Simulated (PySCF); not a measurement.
Finite-field polarisability of Li- (lithium, charge -1)

[He] 2s2, closed-shell 1S. All numbers are calculated (PySCF 2.14, the spin-free X2C one-electron Hamiltonian (Gaussian nucleus), in x2c-QZVPPall with one added diffuse shell each of s, p type (7s5p2d1f, 39 functions)). Frozen: 1s2. Energy changes in a uniform field (μhartree):

```
axis   F (au)        HF       MP2      CCSD   CCSD(T)
   x  0.00046  -100.063   -87.059   -68.690   -68.690
   x  0.00092  -399.846  -348.678  -275.942  -275.942
```

(1) Derive α along x at CCSD(T) from the two fields.

(2) And the mean polarisability at each level?

The polarisability of an anion needs two sets of diffuse s and p functions; this basis lacks them, so these values show the method and not the converged property.

## Answers

(1) With ΔE = −αF²/2 − γF⁴/24, α = −(16 ΔE(F) − ΔE(2F))/(6F²) = 648.3 bohr³.

(2) HF 946.1, MP2 822.5, CCSD 648.3, CCSD(T) 648.3 bohr³.
